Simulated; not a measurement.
Input:

Input:
```yaml
crystal:
  periodic: [false, false, false]
  atoms:
    - {symbol: Se, position_ang: [0.04635993, 0.01112082, 0.51766267]}
    - {symbol: F, position_ang: [0.55151534, 1.05798314, -0.93005860]}
    - {symbol: F, position_ang: [-0.72665283, -1.09999510, -1.02555591]}
basis:
  gaussian:
    orbitals: aug-cc-pVDZ
total_charge: -1
magnetization: {spin_polarized: true, initial_magnetization: 1}
correlation: {method: ccsd_t, electrons: outside_noble_gas}
output: {forces: true}
```

### Question
What final total energy does it print?

### Answer
-2599.27799 Eh (CCSD(T)/aug-cc-pVDZ). The basis has 82 functions.
